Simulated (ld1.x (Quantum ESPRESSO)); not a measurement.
**Pm: RRKJ pseudisation with revPBE, scalar-relativistic reference atom.**

| Property | Result |
| --- | --- |
| Element | Pm |
| Generator | ld1.x (Quantum ESPRESSO) 7.5 |
| Type | norm-conserving RRKJ (Kleinman–Bylander form) |
| Functional | revPBE |
| Relativity | scalar-relativistic |
| Frozen core | [Xe] |
| Valence charge | 7 |
| Reference configuration | 4f4 5d0 6s0 6p0 (charge +3) |
| Partial waves | 6p (bound, empty): rc 3.00 bohr; 5d (bound, empty): rc 1.90 bohr; 4f (bound): rc 1.65 bohr; 6s (bound, empty): rc 3.30 bohr |
| Local potential | the s channel |
| Core correction | none |
| rho0 | 0.01 |

All-electron outer shells of the reference configuration (revPBE, scalar-relativistic, ld1.x):

| shell | level (eV) | outermost node (bohr) | outermost maximum (bohr) |
| --- | --- | --- | --- |
| 5s | -69.23 | 0.70 | 1.27 |
| 5p | -49.00 | 0.75 | 1.44 |
| 4f | -31.59 | – | 0.62 |
| 5d | -24.24 | 0.85 | 1.87 |
| 6s | -21.65 | 1.66 | 3.05 |
| 6p | -16.78 | 1.91 | 3.54 |

**Question.** Estimate the cutoffs (Ry, on a coarse ladder) from which the occupation-weighted sum of valence levels, in a spherical-Bessel basis at the reference potential, stays within 10 and 1 mRy of its value at 400 Ry.

**Answer.** 90 Ry and 140 Ry.

**Question.** Does the potential have ghost states?

**Answer.** Ghost state, extra bound levels that the all-electron valence spectrum of the same l lacks: p at -364.5 eV. A true bound ghost makes a file unfit for plane-wave use.

Its largest configuration-test error is -1365 meV (4f5 5d0 6s0 6p0), which is poor. 5 of 7 tests not solved or not reliable. Not counted: 4f5 5d1 6s1 6p0 (pseudo-atom not self-consistent, printed error -326 eV); 4f5 5d0 6s1 6p0 (pseudo-atom not self-consistent, printed error -323 eV); 4f5 5d0 6s1 6p1 (pseudo-atom not self-consistent, printed error -316 eV); 2 more.

Timing: the calculation behind this took 18 s (wall time) on one thread (processor not recorded).
